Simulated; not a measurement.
Consider the ligand exchange at the Si–C bond: `[SiH3]C[Se][SiH3]` + `FCS` → `FCS[SiH3]` + `C[Se][SiH3]`.

Gas-phase electronic energies from the program, PBE0-D4/def2-TZVP geometries. CCSD(T)/CBS is the MP2 limit (def2-TZVPP, def2-QZVPP) plus CCSD(T) − MP2 in def2-TZVPP, frozen cores. DFT in def2-TZVPP. B3LYP here is the variant with VWN-RPA as its local correlation; programs differ in this. For Se outer-core shells are correlated without core-valence functions, which leaves a few kJ/mol of doubt a bond. Scalar relativity is left out up to krypton. One conformer a species, not always the lowest.

`[SiH3]C[Se][SiH3]`:

Z-matrix (Å, degrees):
```
Si
C 1 1.876
H 1 1.491 2 110.3
H 1 1.484 2 109.2 3 119.8
H 1 1.485 2 109.9 3 -119.9
Se 2 1.973 1 110.7 3 -180.0
H 2 1.091 1 113.1 3 57.4
H 2 1.092 1 111.1 3 -63.5
Si 6 2.270 2 97.9 1 -85.8
H 9 1.483 6 105.5 2 -174.3
H 9 1.485 6 112.7 2 65.8
H 9 1.487 6 109.9 2 -55.2
```

`FCS`:

Z-matrix (Å, degrees):
```
C
S 1 1.789
F 1 1.375 2 113.1
H 1 1.090 2 110.8 3 121.5
H 1 1.092 2 106.3 3 -118.9
H 2 1.342 1 96.6 3 -76.4
```

`FCS[SiH3]`:

Cartesian coordinates in Å:
```
F 1.958 0.536 0.529
C 0.936 -0.090 1.198
S -0.661 0.697 0.919
Si -0.994 0.108 -1.110
H 0.911 -1.134 0.880
H 1.131 -0.024 2.271
H -2.423 0.400 -1.381
H -0.139 0.854 -2.066
H -0.718 -1.347 -1.240
```

`C[Se][SiH3]`:

Z-matrix (Å, degrees):
```
C
Se 1 1.958
H 1 1.088 2 106.4
H 1 1.088 2 110.3 3 118.7
H 1 1.088 2 110.3 3 -118.7
Si 2 2.266 1 96.6 3 179.7
H 6 1.484 2 106.4 1 179.9
H 6 1.487 2 111.1 1 60.1
H 6 1.487 2 111.1 1 -60.3
```

| level | ΔE (kJ/mol) | difference from CCSD(T)/CBS |
| --- | --- | --- |
| PBE0-D4 | -57.9 | -2.6 |
| B3LYP-D4 | -56.0 | -0.7 |
| ωB97X-V | -57.1 | -1.8 |
| ωB97M-V | -55.8 | -0.5 |
| B2PLYP | -58.6 | -3.3 |
| PBE | -59.9 | -4.6 |
| r2SCAN | -61.1 | -5.8 |
| B3LYP | -60.2 | -4.9 |
| HF/def2-TZVPP | -62.6 | -7.3 |
| MP2/def2-TZVPP | -56.0 | -0.7 |
| CCSD/def2-TZVPP | -54.2 | 1.1 |
| CCSD(T)/def2-TZVPP | -53.8 | 1.5 |
| MP2/def2-QZVPP | -56.7 | -1.4 |
| SCS-MP2/def2-QZVPP | -56.7 | -1.4 |
| HF/CBS(def2) | -62.4 | -7.1 |
| CCSD/CBS(def2) | -55.6 | -0.3 |
| CCSD(T)/CBS | -55.3 | 0 |

Largest T1 diagnostic among the species: 0.012.

The D4 term adds +4.1 kJ/mol with B3LYP and +2.4 kJ/mol with PBE0; it sums over pairs of atoms, weighted by their polarisabilities, and B3LYP, whose exchange is more repulsive, gets the larger term. In def2-TZVPP, CCSD(T) changes the Hartree–Fock value by +8.8 kJ/mol (the triples alone add +0.4 kJ/mol) and MP2 changes it by +6.6 kJ/mol.

CCSD(T)/CBS has its own doubt, a few kJ/mol and more with outer-core shells, so smaller differences from it don't rank the levels.

Wall times of runs on species here (6 to 12 atoms): PBE0-D4/def2-TZVPP single point (4 runs), 1.4 to 7 s each on 2 to 4 threads; wB97X-V/def2-TZVPP single point (4 runs), 3.9 to 18 s each on 2 to 4 threads; B97M-V/def2-TZVPP single point (3 runs), 4.9 to 22 s each on 2 threads; MP2/def2-QZVPP single point (4 runs), 7 to 42 s each on 2 to 4 threads; PBE0-D4/def2-TZVP relaxation (4 runs), 13 to 44 s each on 2 to 4 threads; PBE0-D4/def2-TZVP vibrational analysis (3 runs), 38 s to 4 min each on 2 threads. They ran on AMD EPYC 7B13 or Arm Neoverse V1 (where recorded). Some hosts were shared with other jobs. The program was a development build.
